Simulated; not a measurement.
`C[S][K]` + H₂ → `[KH]` + CH₃SH at 600 K and 1 bar (hydrogenolysis of a K–S bond).

Isolated molecules relaxed with PBE0-D4/def2-TZVP; ΔE leaves out vibrations. CCSD(T)/CBS is the MP2 limit (def2-TZVPP, def2-QZVPP) plus CCSD(T) − MP2 in def2-TZVPP, frozen cores. This one scheme is used for every species. For K outer-core shells are correlated without core-valence functions, which leaves a few kJ/mol of doubt a bond. Scalar relativity is left out up to krypton.

```
  species  CCSD(T)/CBS energy (Eh)  H − E (kJ/mol)  S (J/(mol·K))
`C[S][K]`              -1037.10009           137.8          381.1
       H₂                 -1.17544            43.9          150.8
   `[KH]`               -599.99245            24.5          220.8
    CH₃SH               -438.22835           152.3          296.8
```

H − E and S are ideal-gas, rigid-rotor, harmonic terms from PBE0-D4/def2-TZVP. The MP2-based limit puts H₂ 0.8 mEh under its directly extrapolated value; such offsets cancel only in part. 1 Eh = 2625.50 kJ/mol, R = 8.31446 J/(mol·K).

By hand: ΔE, ΔH, ΔS and ΔG.

ΔE = (-599.99245) + (-438.22835) − (-1037.10009) − (-1.17544) = 0.05473 Eh = 143.7 kJ/mol. Δ(H − E) = 24.5 + 152.3 − 137.8 − 43.9 = -4.9, so ΔH = 138.8 kJ/mol. ΔS = 220.8 + 296.8 − 381.1 − 150.8 = -14.3 J/(mol·K). ΔG = 138.8 − 600 × (-14.3)/1000 = 147.4 kJ/mol.

By hand: the equilibrium constant, and the temperature at which ΔG would vanish if ΔH and ΔS stayed fixed.

log₁₀ K = −ΔG/(RT ln 10) = -12.8. ΔH and −TΔS have one sign here, so there is no such temperature.

The number of gas molecules stays the same, so ΔS is small and ΔH decides. A doubt of 5 kJ/mol in ΔE shifts log₁₀ K by 0.4 here. Modes under 60 cm⁻¹, often nearly free rotors, make the harmonic entropy too high. These are equilibria of isolated gas molecules and say nothing of rates. Largest T1 diagnostic: 0.017 (customary marks: 0.02 for closed shells, 0.045 for open ones).

Wall times of runs on species here (2 to 6 atoms): PBE0-D4/def2-TZVPP single point (4 runs), 0.05 to 4 s each on 2 to 4 threads; CCSD(T)/def2-TZVPP single point (4 runs), 0.1 to 22 s each on 2 to 4 threads; CCSD(T)/def2-QZVPP single point (3 runs), 0.15 to 14 s each on 2 to 4 threads; PBE0-D4/def2-TZVP relaxation (4 runs), 0.15 to 29 s each on 2 to 4 threads; PBE0-D4/def2-TZVP vibrational analysis (4 runs), 0.15 to 90 s each on 2 to 4 threads; MP2/def2-QZVPP single point, 15 s on 2 threads. They ran on AMD EPYC 7R13 or Intel Xeon 6975P-C (where recorded). Some hosts were shared with other jobs. The program was a development build.
